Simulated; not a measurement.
A set of 12 reactions (redistribution), with CCSD(T)/CBS values in kJ/mol:

| reaction | ΔE |
| --- | --- |
| `[SiH3][O][AlH][Br]` + `C=C[SiH](F)OC` → `C=C[SiH](F)O[SiH3]` + `C[O][AlH][Br]` | 4.4 |
| `C[SiH2]BO[SiH3]` + `FC(F)(F)O[SiH3]` → `C[SiH2]C(F)(F)F` + `[SiH3]OBO[SiH3]` | -175.6 |
| `C[O][AlH][SiH2]S` + `CS[SiH](F)[SiH3]` → `C[O][AlH][SiH2][SiH3]` + `CS[SiH](F)S` | -24.6 |
| `O[Si](O)(O)O[SiH2]F` + `CCO[SiH2]Cl` → `F[SiH2]O[SiH2]Cl` + `CCO[Si](O)(O)O` | 3.5 |
| `C[S][GaH2]` + `BNC=C` → `C=C[NH][GaH2]` + `BSC` | 79.0 |
| `C[Si@H](O)[Si@H](O)F` + `C[O][GaH2]` → `CO[SiH](O)F` + `C[SiH](O)[GaH2]` | -71.7 |
| `CO[SiH2][O][GeH3]` + `CB(O)F` → `CO[SiH2]B(O)F` + `C[O][GeH3]` | 255.1 |
| `C[NH][GeH2][OH]` + `[CH3][W](=[O])(=[S])[Cl]` → `C[NH][GeH2][Cl]` + `[CH3][W](=[O])([OH])=[S]` | -25.7 |
| `[GaH2][Br]` + `C=[C]([SiH3])[InH2]` → `C=[C]([GaH2])[InH2]` + `[SiH3]Br` | 52.9 |
| `[SiH3][N]([SiH3])[AlH][Cl]` + `[NH2][Zn][NH2]` → `[NH2][Zn][AlH][Cl]` + `NN([SiH3])[SiH3]` | 272.3 |
| `C[S][GaH2]` + `C[SiH](O)[SiH3]` → `C[SiH](O)[GaH2]` + `CS[SiH3]` | 39.9 |
| `C[BH][AlH][OH]` + `[BH2][GeH2][CH3]` → `C[BH][AlH2]` + `[BH2][GeH]([CH3])[OH]` | 117.3 |

Program: an electronic-structure code. Geometries: PBE0-D4/def2-TZVP. ΔE: electronic, gas phase. CCSD(T)/CBS is the MP2 limit (def2-TZVPP, def2-QZVPP) plus CCSD(T) − MP2 in def2-TZVPP, frozen cores. Functionals use def2-TZVPP. B3LYP here is the variant with VWN-RPA as its local correlation; programs differ in this. def2 core potentials past Kr. For Br, Ga, Ge, In, W outer-core shells are correlated without core-valence functions, which leaves a few kJ/mol of doubt a bond. Scalar relativity is left out up to krypton. One conformer a species, not always the lowest.

Task: Give the mean, mean absolute and largest difference (level minus CCSD(T)/CBS, kJ/mol) for: PBE-D4, r2SCAN-D4, ωB97M-V, B2PLYP, PBE, r2SCAN, PBE0, B3LYP, HF/def2-TZVPP, SCS-MP2/def2-TZVPP, CCSD/def2-TZVPP, HF/def2-QZVPP, MP2/CBS(def2), CCSD/CBS(def2). (An estimate is asked.)

Result: the program gave:
```csv
level,mean,mean absolute,largest
PBE-D4,-3.7,9.8,-35.6
r2SCAN-D4,-0.3,4.3,-10.0
ωB97M-V,-2.1,3.7,-14.2
B2PLYP,-0.2,2.5,-10.6
PBE,-3.8,10.5,-40.8
r2SCAN,-0.3,4.3,-11.3
PBE0,-2.4,7.6,-31.9
B3LYP,-2.4,6.0,-29.3
HF/def2-TZVPP,-0.6,10.2,-20.5
SCS-MP2/def2-TZVPP,1.5,3.2,11.0
CCSD/def2-TZVPP,-0.2,2.4,6.3
HF/def2-QZVPP,-0.2,9.9,18.5
MP2/CBS(def2),2.9,5.5,20.7
CCSD/CBS(def2),-0.2,1.7,-4.2
```

The largest T1 diagnostic in the set is 0.023, for `[CH3][W](=[O])([OH])=[S]` (customary mark 0.02).

CCSD(T)/CBS is a level of theory with its own doubt, and the functionals carry their triple-zeta basis error, so these figures describe this set and don't rank the functionals.

Wall-clock times of runs on species here (4 to 15 atoms): PBE-D4/def2-TZVPP single point (46 runs), 0.8 to 14 s each on 2 to 4 threads, plus one NVIDIA H100 GPU for 6 of the runs; B97M-V/def2-TZVPP single point (37 runs), 2.8 to 20 s each on 2 to 4 threads, plus one NVIDIA H100 GPU for 3 of the runs; PBE0-D4/def2-TZVP relaxation (46 runs), 5.5 s to 3.6 min each on 2 to 4 threads, plus one NVIDIA H100 GPU for 7 of the runs; PBE0-D4/def2-TZVP vibrational analysis (35 runs), 20 s to 6.4 min each on 2 to 4 threads, plus one NVIDIA H100 GPU for 3 of the runs. They ran on various AMD EPYC, Arm Neoverse and Intel Xeon processors (where recorded). Some hosts and some GPUs were shared, and the program was a development build.
